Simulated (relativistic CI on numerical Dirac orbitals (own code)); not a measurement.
Computed by Dirac-Coulomb-Breit CI, orbitals from a KLI potential per configuration, model QED (radiative potential, 1s self-energy scaled to tabulated hydrogen-like ionisation energies), unscaled Slater integrals (own radial code, finite nucleus).

Configurations in the expansion (outside the closed core [Kr] 4d10): 4f¹⁴5s²5p⁴, 4f¹⁴5s5p⁵, 4f¹⁴5s²5p³5d, 4f¹⁴5p⁶, 4f¹⁴5s5p⁴5d, 4f¹⁴5s²5p³5f, 4f¹³5s²5p⁵, 4f¹⁴5s5p⁴5f, 4f¹⁴5s²5p³5g, 4f¹⁴5p⁵5d, 4f¹⁴5s²5p³6s, 4f¹⁴5s5p³5d², 4f¹⁴5s5p⁴5g, 4f¹⁴5s²5p²5d5f, 4f¹⁴5s²5p³6p, 4f¹³5s²5p⁴5d, 4f¹⁴5p⁵6s, 4f¹⁴5s5p⁴6s, 4f¹⁴5s²5p³6d, 4f¹⁴5s5p³5d6s, 4f¹⁴5s²5p²5f6s, 4f¹⁴5s²5p²5d², 4f¹⁴5s²5p5d³, 4f¹⁴5s5p²5d³, 4f¹⁴5s²5p5d²5f, 4f¹⁴5s5p²5d²5f, 4f¹⁴5p⁴5d², 4f¹⁴5p³5d³, 4f¹⁴5p³5d²5f, 4f¹³5p⁵5d², 4f¹⁴5s²5p²5d6s, 4f¹⁴5s²5p5d²6s, 4f¹⁴5s5p²5d²6s, 4f¹⁴5s²5p5d5f6s, 4f¹⁴5s5p²5d5f6s, 4f¹⁴5p⁵5f, 4f¹³5p⁶5f, 4f¹⁴5s²5p²6s², 4f¹⁴5s²5p5d6s², 4f¹⁴5s5p²5d6s², 4f¹⁴5s²5p5f6s², 4f¹⁴5s5p²5f6s². Double excitations out of closed p, d and f shells are left out; levels of such configurations are missing from the list, as are those of other unlisted configurations, and high levels can miss mixing partners. These lack a partner that the ground configuration has and come out too high: 4f¹³5s²5p⁴5d, 4f¹⁴5s²5p³5g, 4f¹⁴5s5p⁴5g, 4f¹⁴5s²5p³6p, 4f¹⁴5s²5p³6d.

At this charge energies of transitions that change n are usually good to better than 1 %, and those within a shell (Δn = 0) to a few per cent.

Outline of the computed level scheme of Ra XXIII. Lowest level of each configuration: 4f¹⁴5s²5p⁴ ³P2 at 0.000 eV; 4f¹⁴5s²5p³5d ³F°2 at 88.373 eV; 4f¹⁴5s5p⁵ ³P°2 at 109.273 eV; 4f¹³5s²5p⁵ ³F4 at 178.358 eV; 4f¹⁴5s²5p²5d² ³F2 at 179.217 eV.

Some strong electric-dipole decays among the lowest 45 levels: 4f¹⁴5s²5p³5d ³S°1 → 4f¹⁴5s²5p⁴ ³P2 (1.0e+12 s⁻¹); 4f¹⁴5s²5p³5d ³D°3 → 4f¹⁴5s²5p⁴ ³P2 (1.0e+12 s⁻¹); 4f¹⁴5s²5p³5d ³P°2 → 4f¹⁴5s²5p⁴ ³P2 (9.9e+11 s⁻¹); 4f¹⁴5s²5p³5d ³D°1 → 4f¹⁴5s²5p⁴ ¹S0 (8.9e+11 s⁻¹); 4f¹⁴5s5p⁵ ¹P°1 → 4f¹⁴5s²5p⁴ ¹D2 (6.5e+11 s⁻¹); 4f¹⁴5s²5p³5d ¹D°2 → 4f¹⁴5s²5p⁴ ³P1 (4.2e+11 s⁻¹); 4f¹⁴5s²5p³5d ¹F°3 → 4f¹⁴5s²5p⁴ ¹D2 (4.0e+11 s⁻¹); 4f¹⁴5s5p⁵ ³P°0 → 4f¹⁴5s²5p⁴ ³P1 (3.6e+11 s⁻¹).

LS names give the leading component of a level, which can be under half, so a name can repeat, a term be missing and a line seem to break the LS rules.

Run time: the run behind this needed 15 s on one thread of Arm Neoverse V2. The host was shared with other jobs, which can slow a run.
